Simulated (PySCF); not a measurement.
## Worked example: chemical shift, span and skew from a shielding tensor

B(F)2(OH)(NH3) (BF2H4NO), SMILES N.FB(O)F (of its parts, which are bonded in the computed structure), neutral, multiplicity 1. Atoms are numbered in the order given.

```xyz
9

B      0.0213    -0.1948     0.0000
F      0.7624    -0.4388    -1.1451
F      0.7624    -0.4388     1.1451
O     -1.3113    -0.6542     0.0000
H     -1.3421    -1.6175     0.0000
N     -0.1850     1.4689     0.0000
H     -0.7114     1.7489     0.8303
H      0.7199     1.9439     0.0000
H     -0.7114     1.7489    -0.8303
```

Coordinates come from a B3LYP-D3(BJ)/def2-SVP optimisation. The values are those of a single conformer.

GIAO shieldings from HF/pcSseg-1 (PySCF), non-relativistic, no solvent. The symmetric part of the tensor of N6 has the principal values 210.8, 212.0, 228.5 ppm. The same nucleus in NH3 has σ = 267.3 ppm at this level (PySCF, at its B3LYP-D3(BJ)/def2-TZVP geometry).

**Question.** Work out the isotropic shielding, the ¹⁵N shift against NH3, the span and the skew.

**Answer.** 
σ(iso) = (σ11 + σ22 + σ33)/3 = 217.1 ppm. δ = σ(ref) − σ(iso) = 267.3 − (217.1) = 50.2 ppm.
Span Ω = σ33 − σ11 = 17.7 ppm. Skew κ = 3(σ(iso) − σ22)/Ω = 0.86. Tumbling in solution averages the tensor to δ; in a static solid the shielding alone would spread this spin-1/2 line over Ω.
